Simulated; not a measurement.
`N=CC(F)[SiH3]` + `[OH][GeH]([F])[SH]` → `[OH][GeH]([F])[S][SiH3]` + `N=CCF`  (ligand exchange at the Si–C bond)

Gas-phase electronic energies from the program, PBE0-D4/def2-TZVP geometries. CCSD(T)/CBS is the MP2 limit (def2-TZVPP, def2-QZVPP) plus CCSD(T) − MP2 in def2-TZVPP, frozen cores. Functionals use def2-TZVPP. For Ge outer-core shells are correlated without core-valence functions, which leaves a few kJ/mol of doubt a bond. Scalar relativity is left out up to krypton. Each species was taken in one conformer, which may not be the lowest.

```
             level  ΔE (kJ/mol)
           PBE0-D4        -89.4
CCSD(T)/def2-TZVPP        -86.6
SCS-MP2/def2-QZVPP        -90.5
    CCSD/CBS(def2)        -89.5
```

Q: What does CCSD(T)/CBS give? (Best estimate.)

A: the program gave: -89.1 kJ/mol. The listed levels differ from it by -0.3, 2.5, -1.4, -0.4 kJ/mol.

Largest T1 diagnostic among the species: 0.013.

From PBE to PBE0 (25 % exact exchange), in def2-TZVPP and without D4, ΔE moves by −5.8 kJ/mol. The D4 term adds −3.1 kJ/mol with B3LYP and −1.6 kJ/mol with PBE0; it sums over pairs of atoms, weighted by their polarisabilities, and B3LYP, whose exchange is more repulsive, gets the larger term.

CCSD(T)/CBS has its own doubt, a few kJ/mol and more with outer-core shells, so smaller differences from it don't rank the levels.

B3LYP here is the variant with VWN-RPA as its local correlation; programs differ in this.

Wall times of runs on species here (7 to 11 atoms): PBE0-D4/def2-TZVPP single point (4 runs), 2.3 to 4.9 s each; MP2/def2-QZVPP single point (4 runs), 16 to 34 s each; PBE0-D4/def2-TZVP vibrational analysis (3 runs), 74 s to 2.4 min each; CCSD(T)/def2-TZVPP single point (4 runs), 53 s to 5.7 min each. They ran on 2 to 4 threads of Arm Neoverse V1 or Arm Neoverse V2. The hosts were shared, and the program was a development build.
